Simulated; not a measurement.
Cost and result up the ladder for trans-Cr(phosphinine)2(CO)4 (C14H10CrO4P2) (31 atoms). Total charge 0; singlet. Geometry: PBE-D4/def2-SVP.

```xyz
31

C    -2.175    2.352    1.667
C    -2.640    3.021    2.806
C    -2.150    2.797    4.104
C    -1.131    1.869    4.380
C    -0.505    1.080    3.407
C     0.348   -1.272   -3.364
C     1.014   -2.017   -4.346
C     2.187   -2.756   -4.113
C     2.807   -2.814   -2.853
C     2.330   -2.156   -1.714
C     1.245   -0.758    1.169
C    -1.287    0.710   -1.159
C     1.149    1.422   -0.354
C    -1.181   -1.461    0.364
Cr   -0.017   -0.019    0.004
O     2.030   -1.222    1.896
O    -2.080    1.164   -1.884
O     1.868    2.308   -0.572
O    -1.896   -2.350    0.588
P    -0.917    1.150    1.719
P     0.895   -1.172   -1.716
H    -2.613    2.582    0.683
H    -3.441    3.767    2.673
H    -2.580    3.373    4.938
H    -0.803    1.751    5.427
H     0.287    0.375    3.704
H    -0.568   -0.720   -3.626
H     0.588   -2.022   -5.363
H     2.638   -3.309   -4.951
H     3.726   -3.417   -2.753
H     2.872   -2.255   -0.760
```

The program on 2 threads of AMD EPYC 7R13 on a shared host and a share (18 GiB) of an NVIDIA H100 80GB HBM3. Times are rough, and most runs start from the orbitals of an earlier one. No level here is sound enough to serve as a yardstick. Binding counts from free atoms at the same level (C triplet, Cr septet, O triplet, P quartet, H doublet; other spins of the atoms weren't run), without zero-point energy or a counterpoise term.

Single mean-field runs in def2-TZVP are fitted with def2-universal-jkfit. No other spin state of charge 0 was run. Another isomer (singlet) lies 0.07 eV lower at PBE0-D4/def2-TZVP; other spin states weren't run for this one.

Run but left out: HF/STO-3G (restricted singlet, unstable in another Hartree–Fock run and untested here); MP2/def2-SVP (restricted singlet, unstable towards broken spin symmetry).

| level | functions | wall time | binding energy per atom (eV) | remarks |
| --- | --- | --- | --- | --- |
| PBE-D4/def2-SVP | 369 | 3.5 s | 5.37 | restricted SCF unstable in HF |
| PBE0-D4/def2-SVP | 369 | 4.2 s | 5.13 | restricted SCF unstable in HF |
| PBE-D4/def2-TZVP (with forces) | 737 | 4.5 s | 5.30 | restricted SCF unstable in HF |
| r2SCAN-D4/def2-TZVP | 737 | 4.5 s | 5.07 | restricted SCF unstable in HF |
| PBE0-D4/def2-TZVP | 737 | 4.6 s | 5.06 | restricted SCF unstable in HF |
| r2SCAN0-D4/def2-TZVP | 737 | 5 s | 4.88 | restricted SCF unstable in HF |
